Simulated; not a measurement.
Results of a calculation; reference values are marked as such.
All-electron atom: Am LVII in [Kr] 4d3. Code: a radial shooting solver on a logarithmic mesh with Libxc functionals. Model: scalar-relativistic Kohn-Sham, LDA (Slater exchange, VWN5 correlation), spin-polarised, spherical densities, finite nucleus; open shells are filled with parallel spins first (spin-orbit coupling, left out, can overturn this in heavy ions); Fermi nuclear charge, rms radius 5.9048 fm.

Normalised radial functions P(r) = r R(r), r in bohr:

```
   r/bohr * 3d up, o 4p up, + 4d up (the largest magnitude, 2.87, reaches the edge; | marks zero, & curves that meet)
0.0006734                             &
0.0007593                             &
0.0008493                             &
0.0009576                             &
  0.00108                             &
 0.001217                             &
 0.001373                             &
 0.001547                             &
 0.001731                             &
 0.001952                             &
   0.0022                             &
 0.002481                             &o
 0.002797                             &o
 0.003154                             &o
 0.003528                             &o
 0.003977                             &o
 0.004485                             &o
 0.005056                             & o
 0.005701                             & o
 0.006428                             & o
 0.007247                             &  o
 0.008106                             &  o
  0.00914                             &   o
  0.01031                             +*  o
  0.01162                             +*   o
   0.0131                             |&    o
  0.01477                             |&     o
  0.01652                             |+*    o
  0.01863                             |+*     o
    0.021                             | +*     o
  0.02368                             | + *    o
   0.0267                             |  + *   o
   0.0301                             |   + *  o
  0.03367                             |    + * o
  0.03796                             |     + o*
   0.0428                             |     o+   *
  0.04826                             |   o    +    *
  0.05441                             |o        +     *
  0.06135                           o |          +       *
  0.06862                        o    |           +        *
  0.07737                     o       |            +          *
  0.08724                  o          |            +            *
  0.09836                o            |           +              *
   0.1109                o            |         +                *
    0.125                  o          |      +                  *
    0.141                     o       |  +                     *
   0.1577                          o+ |                     *
   0.1778                      +      |  o               *
   0.2005                 +           |         o    *
    0.226             +               |          *   o
   0.2548          +                  |       *          o
   0.2873         +                   |    *               o
   0.3214          +                  |  *                o
   0.3624            +                | *              o
   0.4086                +            |*           o
   0.4606                    +        *        o
   0.5194                       +     *    o
   0.5856                          +  *  o
    0.655                           + *o
   0.7385                            +*o
   0.8327                             &
   0.9388                             &
```

3d up: eigenvalue -6925.0 eV, 0 radial nodes, <r> = 0.130 bohr, 90 % of the charge inside 0.201 bohr. 4p up: eigenvalue -3787.4 eV, 2 radial nodes at r = 0.0576, 0.168 bohr, <r> = 0.295 bohr, 90 % of the charge inside 0.420 bohr. 4d up: eigenvalue -3413.8 eV, 1 radial node at r = 0.152 bohr, <r> = 0.292 bohr, 90 % of the charge inside 0.425 bohr.

Run time: the calculation behind this took 0.18 s (wall time) on one thread (processor not recorded).
